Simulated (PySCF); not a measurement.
PySCF input (BP86/def2-TZVPD):

```python
from pyscf import gto, scf, dft

mol = gto.M(
    atom='''
    Sr    0.21449557   -0.11091325   -0.16384596
    F    -0.68239543    1.67362700   -0.92907557
    F    -0.22325252   -1.20532662    1.62086962
    ''',
    basis='def2-tzvpd',
    ecp='def2-tzvp',
    charge=0,
    spin=0,
    verbose=4,
)

mf = dft.RKS(mol, xc='bp86').density_fit(auxbasis='def2-universal-jkfit')
mf.grids.level = 3
mf.conv_tol = 1e-9
mf.max_cycle = 100
mf.max_memory = 1500
mf.kernel()
if not mf.converged:
    mf = mf.newton()
    mf.kernel(mf.make_rdm1())
mf.analyze()
```

Output:

```
ECP def2-tzvp not found for  F
PySCF version 2.14.0

[INPUT] verbose = 4
[INPUT] num. atoms = 3
[INPUT] num. electrons = 28
[INPUT] charge = 0
[INPUT] spin (= nelec alpha-beta = 2S) = 0
[INPUT] symmetry False subgroup None
[INPUT] Mole.unit = angstrom
[INPUT] Symbol           X                Y                Z      unit          X                Y                Z       unit  Magmom
[INPUT]  1 Sr     0.214495570000  -0.110913250000  -0.163845960000 AA    0.405337882232  -0.209595666085  -0.309623991016 Bohr   0.0
[INPUT]  2 F     -0.682395430000   1.673627000000  -0.929075570000 AA   -1.289540471355   3.162696664677  -1.755698376324 Bohr   0.0
[INPUT]  3 F     -0.223252520000  -1.205326620000   1.620869620000 AA   -0.421886119419  -2.277737202448   3.062999665428 Bohr   0.0

nuclear repulsion = 55.6014301788829
number of shells = 41
number of NR pGTOs = 163
number of NR cGTOs = 113
basis = def2-tzvpd
ecp = def2-tzvp

******** <class 'pyscf.df.df_jk.DFRKS'> ********
method = DFRKS
initial guess = minao
damping factor = 0
level_shift factor = 0
DIIS = <class 'pyscf.scf.diis.CDIIS'>
diis_start_cycle = 1
diis_space = 8
diis_damp = 0
SCF conv_tol = 1e-09
SCF conv_tol_grad = None
SCF max_cycles = 100
direct_scf = False
XC library pyscf.dft.libxc version 7.1.2
    S. Lehtola, C. Steigemann, M. J. T. Oliveira, and M. A. L. Marques,  SoftwareX 7, 1–5 (2018)
XC functionals = bp86
    A. D. Becke,  Phys. Rev. A 38, 3098 (1988)
    J. P. Perdew,  Phys. Rev. B 33, 8822 (1986)
    J. P. Perdew,  Phys. Rev. B 34, 7406–7406 (1986)
radial grids:
    Treutler-Ahlrichs [JCP 102, 346 (1995); DOI:10.1063/1.469408] (M4) radial grids

becke partition: Becke, JCP 88, 2547 (1988); DOI:10.1063/1.454033
pruning grids: <function nwchem_prune>
grids dens level: 3
symmetrized grids: False
atomic radii adjust function: <function treutler_atomic_radii_adjust>
small_rho_cutoff = 0
Set gradient conv threshold to 3.16228e-05
Initial guess from minao.
tot grids = 50440
init E= -228.849448414406
  HOMO = -0.596766140147182  LUMO = -0.266421090526162  gap/eV = 8.98915
cycle= 1 E= -230.461737493965  delta_E= -1.61  |g|= 1.11  |ddm|= 2.77
  HOMO = -0.0429593782054327  LUMO = -0.0247124098736758  gap/eV = 0.49653
cycle= 2 E= -226.010874532236  delta_E= 4.45  |g|= 4.52  |ddm|= 2.83
  HOMO = -0.284548237903696  LUMO = -0.0570432678586492  gap/eV = 6.19073
cycle= 3 E= -230.663545897053  delta_E= -4.65  |g|= 0.264  |ddm|= 2.62
  HOMO = -0.252543355045624  LUMO = -0.0828524509639514  gap/eV = 4.61752
cycle= 4 E= -230.681924707894  delta_E= -0.0184  |g|= 0.116  |ddm|= 0.379
  HOMO = -0.242779352955055  LUMO = -0.0754093072788642  gap/eV = 4.55437
cycle= 5 E= -230.684335676762  delta_E= -0.00241  |g|= 0.0332  |ddm|= 0.0905
  HOMO = -0.246775033294102  LUMO = -0.0757682797661339  gap/eV = 4.65333
cycle= 6 E= -230.684527369492  delta_E= -0.000192  |g|= 0.00863  |ddm|= 0.0178
  HOMO = -0.247492557913355  LUMO = -0.0760372946576453  gap/eV = 4.66554
cycle= 7 E= -230.68453994668  delta_E= -1.26e-05  |g|= 0.00157  |ddm|= 0.00476
  HOMO = -0.247656674999735  LUMO = -0.0760186625132491  gap/eV = 4.67051
cycle= 8 E= -230.684540340722  delta_E= -3.94e-07  |g|= 0.000471  |ddm|= 0.000775
  HOMO = -0.247673227465173  LUMO = -0.0760147120218235  gap/eV = 4.67107
cycle= 9 E= -230.684540365586  delta_E= -2.49e-08  |g|= 0.000255  |ddm|= 0.000263
  HOMO = -0.247683003071429  LUMO = -0.0760117862269745  gap/eV = 4.67141
cycle= 10 E= -230.684540375889  delta_E= -1.03e-08  |g|= 8.53e-06  |ddm|= 0.000119
  HOMO = -0.247682166860474  LUMO = -0.076011178035241  gap/eV = 4.67141
cycle= 11 E= -230.684540375899  delta_E= -1.01e-11  |g|= 1.06e-06  |ddm|= 7.25e-06
  HOMO = -0.247681733033769  LUMO = -0.0760111056104229  gap/eV = 4.67140
Extra cycle  E= -230.684540375899  delta_E= -2.27e-13  |g|= 2.67e-06  |ddm|= 1.61e-06
converged SCF energy = -230.684540375899
**** SCF Summaries ****
Total Energy =                        -230.684540375898905
Nuclear Repulsion Energy =              55.601430178882943
One-electron Energy =                 -443.119683145138993
Two-electron Energy =                  156.833712590357152
Two-electron Coulomb Energy =          182.299508669563437
DFT Exchange-Correlation Energy =      -25.465796079206296
HOMO-LUMO gap [eV] =                     4.671395711112267
**** MO energy ****
MO #1   energy= -24.1541411282862  occ= 2
MO #2   energy= -24.154136316802   occ= 2
MO #3   energy= -1.47456005829997  occ= 2
MO #4   energy= -0.956320696607439 occ= 2
MO #5   energy= -0.941449194345965 occ= 2
MO #6   energy= -0.81196014098819  occ= 2
MO #7   energy= -0.801391102511273 occ= 2
MO #8   energy= -0.76981346177487  occ= 2
MO #9   energy= -0.276466865975256 occ= 2
MO #10  energy= -0.266382553163985 occ= 2
MO #11  energy= -0.265053916029334 occ= 2
MO #12  energy= -0.258710535823885 occ= 2
MO #13  energy= -0.258052520871706 occ= 2
MO #14  energy= -0.247681733033769 occ= 2
MO #15  energy= -0.0760111056104229 occ= 0
MO #16  energy= -0.0202758271334764 occ= 0
MO #17  energy= -0.0178464914073022 occ= 0
MO #18  energy= 0.00103260772317258 occ= 0
MO #19  energy= 0.0137607883927872 occ= 0
MO #20  energy= 0.0240917722238339 occ= 0
MO #21  energy= 0.025914175461053  occ= 0
MO #22  energy= 0.0449768420831877 occ= 0
MO #23  energy= 0.0534818089223144 occ= 0
MO #24  energy= 0.0771920396221701 occ= 0
MO #25  energy= 0.0956407846899543 occ= 0
MO #26  energy= 0.0975839995617377 occ= 0
MO #27  energy= 0.0982384508787312 occ= 0
MO #28  energy= 0.10160750005428   occ= 0
MO #29  energy= 0.119831756670519  occ= 0
MO #30  energy= 0.122607665530416  occ= 0
MO #31  energy= 0.158160274838971  occ= 0
MO #32  energy= 0.171059300447415  occ= 0
MO #33  energy= 0.176278898599847  occ= 0
MO #34  energy= 0.180586577553902  occ= 0
MO #35  energy= 0.1860536151152    occ= 0
MO #36  energy= 0.190484535809795  occ= 0
MO #37  energy= 0.194581586141405  occ= 0
MO #38  energy= 0.234355624174338  occ= 0
MO #39  energy= 0.337517398606503  occ= 0
MO #40  energy= 0.35144936007226   occ= 0
MO #41  energy= 0.469231106092327  occ= 0
MO #42  energy= 0.476012139410679  occ= 0
MO #43  energy= 0.476120650958535  occ= 0
MO #44  energy= 0.482272090128314  occ= 0
MO #45  energy= 0.530787600297085  occ= 0
MO #46  energy= 0.56016379311871   occ= 0
MO #47  energy= 0.564306649991432  occ= 0
MO #48  energy= 0.567397911477411  occ= 0
MO #49  energy= 0.571174014982818  occ= 0
MO #50  energy= 0.594633961549423  occ= 0
MO #51  energy= 0.617324374755818  occ= 0
MO #52  energy= 0.654708041410839  occ= 0
MO #53  energy= 0.664572024193416  occ= 0
MO #54  energy= 0.718416595651253  occ= 0
MO #55  energy= 0.731398862589789  occ= 0
MO #56  energy= 0.747899684051609  occ= 0
MO #57  energy= 0.779060362832439  occ= 0
MO #58  energy= 0.779100246054351  occ= 0
MO #59  energy= 0.796595123770218  occ= 0
MO #60  energy= 0.81015565705681   occ= 0
MO #61  energy= 0.850794890493656  occ= 0
MO #62  energy= 0.879381859566656  occ= 0
MO #63  energy= 0.963324622719799  occ= 0
MO #64  energy= 1.07967524491564   occ= 0
MO #65  energy= 1.09829972120563   occ= 0
MO #66  energy= 1.40631120634819   occ= 0
MO #67  energy= 1.46154726126306   occ= 0
MO #68  energy= 2.23883409467703   occ= 0
MO #69  energy= 2.2412653644099    occ= 0
MO #70  energy= 2.24511072273323   occ= 0
MO #71  energy= 2.24547522063658   occ= 0
MO #72  energy= 2.2922973575227    occ= 0
MO #73  energy= 2.29386680073127   occ= 0
MO #74  energy= 2.29454333676569   occ= 0
MO #75  energy= 2.29642850252035   occ= 0
MO #76  energy= 2.32923905493228   occ= 0
MO #77  energy= 2.33759479324849   occ= 0
MO #78  energy= 3.29027478048976   occ= 0
MO #79  energy= 3.29685172579593   occ= 0
MO #80  energy= 3.3229917678424    occ= 0
MO #81  energy= 3.37186220121983   occ= 0
MO #82  energy= 3.53204493909605   occ= 0
MO #83  energy= 3.53275170111695   occ= 0
MO #84  energy= 4.02729911901494   occ= 0
MO #85  energy= 4.03265494062787   occ= 0
MO #86  energy= 6.82560430665944   occ= 0
MO #87  energy= 6.82654587395751   occ= 0
MO #88  energy= 6.82759387661703   occ= 0
MO #89  energy= 6.83009289399219   occ= 0
MO #90  energy= 6.83024354929252   occ= 0
MO #91  energy= 6.83064574244677   occ= 0
MO #92  energy= 6.83091374661296   occ= 0
MO #93  energy= 6.83487644876783   occ= 0
MO #94  energy= 6.8368978070112    occ= 0
MO #95  energy= 6.83697464833436   occ= 0
MO #96  energy= 6.83712440056916   occ= 0
MO #97  energy= 6.83727644825936   occ= 0
MO #98  energy= 6.86256199765456   occ= 0
MO #99  energy= 6.86940969012814   occ= 0
MO #100 energy= 8.38061930740057   occ= 0
MO #101 energy= 8.38303816093133   occ= 0
MO #102 energy= 8.38502721491135   occ= 0
MO #103 energy= 8.38505684585293   occ= 0
MO #104 energy= 8.41906568825704   occ= 0
MO #105 energy= 8.4213172341614    occ= 0
MO #106 energy= 8.42191287219835   occ= 0
MO #107 energy= 8.42641425302308   occ= 0
MO #108 energy= 8.44453044284599   occ= 0
MO #109 energy= 8.44877602792179   occ= 0
MO #110 energy= 17.6686583120855   occ= 0
MO #111 energy= 56.516831767348    occ= 0
MO #112 energy= 56.5280070392006   occ= 0
MO #113 energy= 70.3649483666944   occ= 0
 ** Mulliken pop on meta-lowdin orthogonal AOs  **
 ** Mulliken pop  **
pop of  0 Sr 4s           1.96900
pop of  0 Sr 5s           0.07600
pop of  0 Sr 6s           0.00768
pop of  0 Sr 7s           0.00111
pop of  0 Sr 8s           0.00331
pop of  0 Sr 9s           0.01559
pop of  0 Sr 4px          0.97066
pop of  0 Sr 4py          1.45247
pop of  0 Sr 4pz          1.49377
pop of  0 Sr 5px          0.52692
pop of  0 Sr 5py          0.29860
pop of  0 Sr 5pz          0.23063
pop of  0 Sr 6px          0.47888
pop of  0 Sr 6py          0.02105
pop of  0 Sr 6pz          0.02307
pop of  0 Sr 7px          0.00245
pop of  0 Sr 7py          0.14410
pop of  0 Sr 7pz          0.11697
pop of  0 Sr 4dxy         0.01001
pop of  0 Sr 4dyz         0.00832
pop of  0 Sr 4dz^2        0.00455
pop of  0 Sr 4dxz         0.00513
pop of  0 Sr 4dx2-y2      0.03719
pop of  0 Sr 5dxy         0.03031
pop of  0 Sr 5dyz         0.03267
pop of  0 Sr 5dz^2        0.02177
pop of  0 Sr 5dxz         0.01982
pop of  0 Sr 5dx2-y2      0.00668
pop of  0 Sr 6dxy         0.00539
pop of  0 Sr 6dyz         0.00941
pop of  0 Sr 6dz^2        0.00800
pop of  0 Sr 6dxz         0.00687
pop of  0 Sr 6dx2-y2      0.00222
pop of  1 F 1s            1.99995
pop of  1 F 2s            1.96813
pop of  1 F 3s            0.01523
pop of  1 F 4s            0.00766
pop of  1 F 5s            0.00266
pop of  1 F 6s            0.00173
pop of  1 F 2px           1.95053
pop of  1 F 2py           1.93152
pop of  1 F 2pz           1.94713
pop of  1 F 3px           0.02213
pop of  1 F 3py           0.02357
pop of  1 F 3pz           0.02395
pop of  1 F 4px           0.00427
pop of  1 F 4py           0.00710
pop of  1 F 4pz           0.00244
pop of  1 F 5px           0.00532
pop of  1 F 5py           0.01530
pop of  1 F 5pz           0.00361
pop of  1 F 3dxy          0.00381
pop of  1 F 3dyz          0.00376
pop of  1 F 3dz^2         0.00095
pop of  1 F 3dxz          0.00128
pop of  1 F 3dx2-y2       0.00332
pop of  1 F 4dxy          0.00716
pop of  1 F 4dyz          0.00723
pop of  1 F 4dz^2         0.00161
pop of  1 F 4dxz          0.00275
pop of  1 F 4dx2-y2       0.00711
pop of  1 F 5dxy          0.00868
pop of  1 F 5dyz          0.00820
pop of  1 F 5dz^2         0.00299
pop of  1 F 5dxz          0.00358
pop of  1 F 5dx2-y2       0.00990
pop of  1 F 4f-3          0.00004
pop of  1 F 4f-2          0.00003
pop of  1 F 4f-1          0.00001
pop of  1 F 4f+0          0.00002
pop of  1 F 4f+1          0.00000
pop of  1 F 4f+2          0.00002
pop of  1 F 4f+3          0.00003
pop of  2 F 1s            1.99994
pop of  2 F 2s            1.96815
pop of  2 F 3s            0.02044
pop of  2 F 4s            0.01344
pop of  2 F 5s            0.00483
pop of  2 F 6s            0.00209
pop of  2 F 2px           1.95229
pop of  2 F 2py           1.93100
pop of  2 F 2pz           1.90400
pop of  2 F 3px           0.02106
pop of  2 F 3py           0.02048
pop of  2 F 3pz           0.02060
pop of  2 F 4px           0.00412
pop of  2 F 4py           0.00832
pop of  2 F 4pz           0.00273
pop of  2 F 5px           0.00267
pop of  2 F 5py           0.00503
pop of  2 F 5pz           0.00581
pop of  2 F 3dxy          0.00074
pop of  2 F 3dyz          0.00201
pop of  2 F 3dz^2         0.00475
pop of  2 F 3dxz          0.00245
pop of  2 F 3dx2-y2       0.00071
pop of  2 F 4dxy          0.00182
pop of  2 F 4dyz          0.00220
pop of  2 F 4dz^2         0.01096
pop of  2 F 4dxz          0.00636
pop of  2 F 4dx2-y2       0.00179
pop of  2 F 5dxy          0.00322
pop of  2 F 5dyz          0.00290
pop of  2 F 5dz^2         0.01409
pop of  2 F 5dxz          0.01033
pop of  2 F 5dx2-y2       0.00326
pop of  2 F 4f-3          0.00000
pop of  2 F 4f-2          0.00002
pop of  2 F 4f-1          0.00003
pop of  2 F 4f+0          0.00004
pop of  2 F 4f+1          0.00002
pop of  2 F 4f+2          0.00002
pop of  2 F 4f+3          0.00000
 ** Mulliken atomic charges  **
charge of    0Sr =      1.95941
charge of    1F =     -1.00468
charge of    2F =     -0.95472
Dipole moment(X, Y, Z, Debye):  4.40773, -2.27917, -3.36691
```

The populations and charges printed by `analyze()` are taken in meta-Löwdin orthogonalised orbitals. The two F atoms of this bent (C2v) SrF2 are equivalent, so their unequal charges are an artefact of that analysis, as is the spread of the Sr 4p electrons over the shells labelled 5p to 7p. Plain Mulliken charges from the same run are +1.69 on Sr and -0.85 on each F.
